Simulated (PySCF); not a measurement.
A fit for the ¹⁵N shielding

GIAO PBE0/pcSseg-1 on GFN2-xTB geometries (PySCF 2.14.0 with density-fitted response routines, gas phase, non-relativistic):

| SMILES | HOMO–LUMO gap (eV) | σ(N) (ppm) |
| --- | --- | --- |
| [SiH3]C/C=N/[SiH2]P | 6.11 | -99.0 |
| CCC/C=N/[SiH2]P | 6.13 | -106.6 |
| P[SiH2]/N=C/C1CC1 | 6.28 | -87.1 |
| CC(C)/C=N/[SiH2]P | 6.15 | -99.5 |
| C/C=N/[SiH2]P | 6.25 | -114.2 |
| CC(C)(C)/C=N\[SiH2]P | 5.85 | -94.4 |
| C=CC/C=N/[SiH2]P | 6.20 | -110.4 |
| C#C/C=N/[SiH2]P | 5.26 | -160.2 |
| CC#C/C=N\[SiH2]P | 5.37 | -141.4 |

(1) Fit σ(N) as a line in the HOMO–LUMO gap. How well does it hold?

(2) A further member, `CC/C=N/[SiH2]P`, has x = 6.22. What does the line predict, and what does the calculation give?

## Answers

(1) σ = -425.5 + 52.5 x, with x in eV; correlation +0.85, rms deviation 11.6 ppm, largest 23.7 ppm at `CC(C)(C)/C=N\[SiH2]P`. A larger gap weakens the paramagnetic term, which raises σ.

(2) The line gives -98.9 ppm; the calculation -100.7 ppm, a difference of -1.8 ppm, within the usual scatter of the fit.

Cost: 10 timed runs behind this (PBE0/pcSseg-1 NMR shielding; inputs of 12 to 22 atoms) took 15 to 55 s of wall time each (median 36 s), on one thread of Arm Neoverse N1 or Arm Neoverse V1. The hosts were shared with other jobs.
